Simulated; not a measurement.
Reactions of CH5B2Cl (`BCBCl`).

Calculated with an electronic-structure code (gas phase, PBE0-D4/def2-TZVP geometries, no zero-point term in ΔE). CCSD(T)/CBS adds triple-zeta CCSD(T) − MP2 to the extrapolated MP2 energy (def2 sets, frozen cores). This one scheme is used for every species. DFT in def2-TZVPP. For Br, Ga, Se outer-core shells are correlated without core-valence functions, which leaves a few kJ/mol of doubt a bond. Scalar relativity is left out up to krypton. Each species was taken in one conformer, which may not be the lowest.

```csv
reaction,MP2/CBS(def2) (eV),ωB97M-V (eV),B2PLYP (eV),ωB97X-V (eV),CCSD(T)/CBS(def2) (eV)
`BCBCl` + CH₄ → `CBCl` + `BC`,0.21,0.17,0.16,0.16,0.19
`BCBCl` + `N[SiH2]OC[SiH3]` → `B[SiH2]OC[SiH3]` + `NCBCl`,2.18,2.06,2.06,1.96,2.04
`BCBCl` + `N=C[SeH]` → `BC/N=C/[SeH]` + `BCl`,0.91,0.91,0.87,0.87,0.90
`BCBCl` + `OC[SiH2]Br` → `BOC[SiH2]Br` + `CBCl`,-1.37,-1.38,-1.43,-1.38,-1.38
`BCBCl` + `N#CO` → `BOC#N` + `CBCl`,-1.14,-1.13,-1.20,-1.14,-1.15
`BCBCl` + `B[Si](C)(N)F` → `BCBN` + `B[Si](C)(F)Cl`,-0.86,-0.88,-0.87,-0.85,-0.85
`BCBCl` + `[OH][GaH2]` → `B[O][GaH2]` + `CBCl`,-1.20,-1.26,-1.31,-1.25,-1.22
`BCBCl` + `NC[SiH](N)F` → `N[SiH](F)BCl` + `BCCN`,1.00,0.99,0.93,0.90,0.91
`BCBCl` + `C=C=N` → `BN=C=C` + `CBCl`,-1.15,-1.12,-1.23,-1.10,-1.12
`BCBCl` + `[GaH2][SeH]` → `ClB[SeH]` + `B[CH2][GaH2]`,0.37,0.46,0.44,0.47,0.40
```

Largest T1 diagnostic: 0.017, for `BN=C=C`.

Wall-clock times of runs on species here (4 to 14 atoms): PBE0-D4/def2-TZVPP single point (27 runs), 0.25 to 6.5 s each; PBE0-D4/def2-TZVP vibrational analysis (20 runs), 1.7 s to 3.4 min each. They ran on 2 to 4 threads of various AMD EPYC, Arm Neoverse and Intel Xeon processors (where recorded). Some hosts were shared with other jobs. The program was a development build.
